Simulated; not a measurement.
`C[CH2][AlH][CH3]` + `[SH][GeH3]` → `[CH3][AlH][S][GeH3]` + ethane at 700 K and 1 bar (ligand exchange at the Al–C bond).

Calculated with an electronic-structure code (gas phase, PBE0-D4/def2-TZVP geometries, no zero-point term in ΔE). CCSD(T)/CBS adds triple-zeta CCSD(T) − MP2 to the extrapolated MP2 energy (def2 sets, frozen cores). This one scheme is used for every species. For Ge outer-core shells are correlated without core-valence functions, which leaves a few kJ/mol of doubt a bond. Scalar relativity is left out up to krypton. One conformer a species, not always the lowest.

```tsv
species	CCSD(T)/CBS energy (Eh)	H − E (kJ/mol)	S (J/(mol·K))
`C[CH2][AlH][CH3]`	-361.58986	364.0	487.4
`[SH][GeH3]`	-2476.30083	133.1	357.0
`[CH3][AlH][S][GeH3]`	-2758.22792	267.7	522.2
`CC`	-79.71954	238.1	289.3
```

H − E and S are ideal-gas, rigid-rotor, harmonic terms from PBE0-D4/def2-TZVP, for one conformer and one mirror image of each species. 1 Eh = 2625.50 kJ/mol, R = 8.31446 J/(mol·K).

Question: By hand: ΔE, ΔH, ΔS and ΔG.

Answer: ΔE = (-2758.22792) + (-79.71954) − (-361.58986) − (-2476.30083) = -0.05677 Eh = -149.0 kJ/mol. Δ(H − E) = 267.7 + 238.1 − 364.0 − 133.1 = 8.7, so ΔH = -140.3 kJ/mol. ΔS = 522.2 + 289.3 − 487.4 − 357.0 = -32.9 J/(mol·K). ΔG = -140.3 − 700 × (-32.9)/1000 = -117.3 kJ/mol.

Question: By hand: the equilibrium constant, and the temperature at which ΔG would vanish if ΔH and ΔS stayed fixed.

Answer: log₁₀ K = −ΔG/(RT ln 10) = 8.8. ΔG = 0 at ΔH/ΔS = 4264 K, far beyond where these terms or the molecules hold.

ΔH outweighs TΔS. A doubt of 5 kJ/mol in ΔE shifts log₁₀ K by 0.4 here. Other conformers and mirror images would add mixing entropy, several J/(mol·K) or more a flexible species. Modes under 60 cm⁻¹, often nearly free rotors, make the harmonic entropy too high. These are equilibria of isolated gas molecules and say nothing of rates. Largest T1 diagnostic: 0.011 (customary marks: 0.02 for closed shells, 0.045 for open ones).

Wall-clock times of runs on species here (6 to 13 atoms): PBE0-D4/def2-TZVP relaxation (4 runs), 2.7 s to 2.1 min each; PBE0-D4/def2-TZVP vibrational analysis (4 runs), 20 s to 2 min each. They ran on 2 to 4 threads of Arm Neoverse V2 or Intel Xeon at 2.8 GHz (where recorded). Some hosts were shared, so the times are rough. The program was a development build.
